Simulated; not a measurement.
Geometry (Å), basis STO-3G:
```xyz
4

Ti     0.01147    -0.04122    -0.01975
O      1.49035    -0.56622    -0.35595
F     -0.58343    -0.37305     1.64548
F     -0.76937     0.97712    -1.28080
```

Output of a run of the program:

```
Functional definition: HF
integrals: 0.01 GiB planned
460 factors; integrals over basis functions are off by at most 1.4e-4 eV
mean field: 0.10 GiB planned
mean field evaluation 1: about -30192.0522 eV, gradient 5.3e1 eV
mean field evaluation 2: about -30192.0946 eV, gradient 5.3e1 eV
mean field evaluation 4: about -30202.3069 eV, gradient 4.4e0 eV
mean field evaluation 8: about -30202.4014 eV, gradient 4.4e-2 eV
mean field evaluation 16: about -30202.2270 eV, gradient 4.4e0 eV
mean field -30202.39472411 eV, -1109.9175341927 hartree, gradient 1.5e-6 eV, S^2 0.000000; 0 other end points of the search recorded, 0 dependent functions left out
12 core orbitals not correlated
reference -30202.39472411 eV, -1109.9175341927 hartree; 12, 12 occupied and 9, 9 virtual orbitals, 460 factors
second order -5.59573528 eV of doubles, -0.00000000 eV of singles
coupled cluster: 0.05 GiB planned
cycle   1  -4.79293302 eV  change    8.0e-1 eV  update   1.9e-1
cycle   2  -5.39363141 eV  change   -6.0e-1 eV  update   7.2e-2
cycle   3  -5.41706406 eV  change   -2.3e-2 eV  update   2.6e-2
cycle   4  -5.42830749 eV  change   -1.1e-2 eV  update   6.9e-3
cycle   5  -5.43530813 eV  change   -7.0e-3 eV  update   3.6e-3
cycle   6  -5.43470248 eV  change    6.1e-4 eV  update   2.5e-3
cycle   7  -5.43182985 eV  change    2.9e-3 eV  update   1.6e-3
cycle   8  -5.43240632 eV  change   -5.8e-4 eV  update   8.3e-4
cycle   9  -5.43282572 eV  change   -4.2e-4 eV  update   2.5e-4
cycle  10  -5.43277630 eV  change    4.9e-5 eV  update   1.2e-4
cycle  11  -5.43274197 eV  change    3.4e-5 eV  update   3.8e-5
cycle  12  -5.43274917 eV  change   -7.2e-6 eV  update   1.5e-5
perturbative correction -0.64761469 eV, -0.0237994010 hartree
Total energy: -30208.47508797 eV, -1110.1409834431 hartree
```

Q: Write an input that produces this run.

A: Several could match; the one computed here: 
Input:
```yaml
crystal:
  periodic: [false, false, false]
  atoms:
    - {symbol: Ti, position_ang: [0.01147195, -0.04122247, -0.01974891]}
    - {symbol: O, position_ang: [1.49035328, -0.56621746, -0.35595347]}
    - {symbol: F, position_ang: [-0.58342771, -0.37305303, 1.64547716]}
    - {symbol: F, position_ang: [-0.76937331, 0.97712347, -1.28079896]}
basis:
  gaussian:
    orbitals: STO-3G
magnetization: {spin_polarized: false}
correlation: {method: ccsd_t, electrons: outside_noble_gas}
```
